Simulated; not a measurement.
Reactions of CH₈BNOSi, SMILES `COB(N)[SiH3]`.

Isolated molecules relaxed with PBE0-D4/def2-TZVP; ΔE leaves out vibrations. CCSD(T)/CBS is the MP2 limit (def2-TZVPP, def2-QZVPP) plus CCSD(T) − MP2 in def2-TZVPP, frozen cores. This one scheme is used for every species. No spin–orbit coupling; open shells (•) take unrestricted orbitals. def2 core potentials past Kr. For I outer-core shells are correlated without core-valence functions, which leaves a few kJ/mol of doubt a bond. Each species was taken in one conformer, which may not be the lowest.

(1) Order these by ΔE at CCSD(T)/CBS, lowest first. (Best estimate.)
A. `COB(N)[SiH3]` + `OBF` → `COB(N)F` + `OB[SiH3]`
B. `COB(N)[SiH3]` + H–F → `NB(F)[SiH3]` + CH₃OH
C. `COB(N)[SiH3]` + HI → `COB([SiH3])I` + NH₃
D. `COB(N)[SiH3]` → `CB(N)O[SiH3]`
E. `COB(N)[SiH3]` + CH₃OH → `COB(N)OC` + SiH₄
F. `COB(N)[SiH3]` → `BN[SiH2]CO`
G. `COB(N)[SiH3]` + `CF` → `NB([SiH3])CF` + CH₃OH
H. `COB(N)[SiH3]` → `CO[B]N`• + `[SiH3]`•

Largest T1 diagnostic: 0.015, for `[SiH3]`•.

Results:

(1) D (-50.2 kcal/mol), E (-32.0 kcal/mol), B (-3.1 kcal/mol), A (+5.0 kcal/mol), C (+7.9 kcal/mol), F (+17.1 kcal/mol), G (+25.1 kcal/mol), H (+90.0 kcal/mol).

Wall-clock times of runs on species here (2 to 14 atoms): PBE0-D4/def2-TZVPP single point (18 runs), 0.15 to 4.3 s each; PBE0-D4/def2-TZVP vibrational analysis (13 runs), 1.2 s to 4.1 min each. They ran on 2 to 8 threads of various AMD EPYC, Arm Neoverse and Intel Xeon processors (where recorded). Some hosts were shared, so the times are rough. The program was a development build.
